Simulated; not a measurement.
Cartesian coordinates in Å:
```
C -2.144 0.206 -0.503
S -0.740 1.246 -0.103
C 0.535 0.079 0.134
N 0.480 -1.192 0.044
B 1.964 0.678 0.514
O 2.934 -0.225 0.691
H -2.381 -0.468 0.321
H -2.991 0.872 -0.667
H -1.963 -0.363 -1.417
H 2.549 -1.109 0.545
H -0.435 -1.567 -0.199
H 2.191 1.844 0.639
```

Total charge 0; spin multiplicity 1. The bonds changed during the relaxation, so this is another structure than the one it started from.

Problem. List the PBE/def2-TZVPP orbital energies in eV. (Best estimate.)

Solution. The program gave: Occupied: -2396.43, -510.77, -380.48, -270.49, -270.15, -209.35, -177.43, -155.52, -155.39, -155.27, -25.78, -22.85, -20.04, -17.17, -14.56, -13.63, -12.26, -11.33, -11.16, -10.41, -9.42, -9.40, -8.84, -8.36, -7.74, -6.43, -6.10. Lowest empty: -2.51, -0.62, 0.38, 0.48, 1.10, 1.17, 1.61, 1.77.
